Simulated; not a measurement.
The numbers below are computed, except where a source is named.
Ne II, configuration [He] 2s2 2p5 (the NIST ground configuration). Level of theory: scalar-relativistic Kohn-Sham, LDA (Slater exchange, Perdew-Wang correlation), spin-polarised, spherical densities, finite nucleus; open shells are filled with parallel spins first; Fermi nuclear charge, rms radius 3.0055 fm (a radial shooting solver on a logarithmic mesh with Libxc functionals).

Local quantities along the radius. ELF = 1/(1 + alpha^2) is the electron localisation function; alpha = (tau - tau_W)/tau_unif compares the Pauli kinetic energy density with that of the uniform gas (summed over spins); 4 pi r^2 rho is in e/bohr; s = |grad rho|/(2 (3 pi^2)^(1/3) rho^(4/3)) is the reduced gradient. tau is taken from the large components.

r (bohr)    ELF     alpha  4 pi r^2 rho       s
0.0119    1.000  0.006135        0.8763  0.4176
0.01525   1.000  0.006706         1.344  0.4248
0.01954   1.000  0.007528         2.024  0.4352
0.02484   1.000  0.008697         2.939  0.4490
0.03184   1.000   0.01054         4.195  0.4684
0.0408    1.000   0.01350         5.760  0.4947
0.05228   1.000   0.01858         7.530  0.5307
0.067     0.999   0.02804         9.251  0.5801
0.08517   0.998   0.04663         10.48  0.6461
0.1091    0.992   0.09075         10.84  0.7398
0.1399    0.959    0.2079         10.01  0.8642
0.1792    0.767    0.5512         8.185  0.9991
0.2297    0.326     1.439         6.224   1.024
0.2943    0.154     2.342         5.197  0.7296
0.3741    0.265     1.664         5.570  0.3803
0.4794    0.607    0.8041         6.787  0.3239
0.6144    0.808    0.4867         7.548  0.4348
0.7873    0.859    0.4050         6.899  0.6020
1.009     0.842    0.4324         4.994  0.8343
1.293     0.750    0.5766         2.792   1.202
1.644     0.529    0.9434         1.205   1.833
2.106     0.203     1.980        0.3616   3.138
2.699     0.033     5.383       0.07191   6.143
3.459     0.003     19.87      0.008584   14.28
4.432     0.000     108.6     0.0005376   41.34

On this mesh the ELF has minima near r = 0.29 bohr, which separate the shells, and maxima near 0.79 (0.86).

Time and hardware: the calculation behind this took 0.07 s (wall time) on one thread of Arm Neoverse V2. The host was shared, so the time is rough.
